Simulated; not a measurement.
The numbers below are computed, except where a source is named.
Kinetic energies: the exact non-interacting value of the Kohn-Sham orbitals and orbital-free approximations, as 100 (|E| - |E exact|)/|E exact|, negative where the magnitude is too small. Species: Ge4+ [Ar] 3d10; Ca [Ar] 4s2; Cs4+ [Kr] 4d10 5s2 5p3; Og [Rn] 5f14 6d10 7s2 7p6. Code: a radial shooting solver on a logarithmic mesh with Libxc functionals. Model: non-relativistic Kohn-Sham, exchange-only B88, spin-polarised, spherical densities, point nucleus. Every spin shell is full or empty, so the densities are truly spherical. Functionals are evaluated on that one density, not self-consistently.

| functional | Ge4+ | Ca | Cs4+ | Og |
|---|---|---|---|---|
| exact (hartree) | 2071.83 | 676.753 | 7550.25 | 46324.4 |
| Thomas-Fermi | -6.19 | -6.95 | -5.17 | -4.08 |
| TF + vW | +42.19 | +49.70 | +35.14 | +26.98 |
| TF + vW/9 | -0.81 | -0.66 | -0.69 | -0.63 |
| TF + vW/5 | +3.49 | +4.38 | +2.89 | +2.13 |
| LC94 | -0.06 | +0.08 | +0.05 | +0.03 |
| APBEK | +0.03 | +0.20 | +0.09 | +0.04 |
| revAPBEK | +0.26 | +0.51 | +0.26 | +0.15 |
| Perdew 92 | -0.80 | -0.64 | -0.68 | -0.62 |
| Pearson | -1.22 | -1.41 | -0.91 | -0.74 |
| LKT | +22.88 | +27.90 | +18.50 | +13.75 |
| PG1 | +18.12 | +22.40 | +14.51 | +10.67 |
| DePristo-Kress | -0.15 | +0.01 | -0.13 | -0.22 |
| Ernzerhof | -0.43 | -0.14 | -0.43 | -0.46 |

Cost: 4 timed runs behind this took 0.22 to 0.52 s of wall time each, on one thread (processor not recorded).
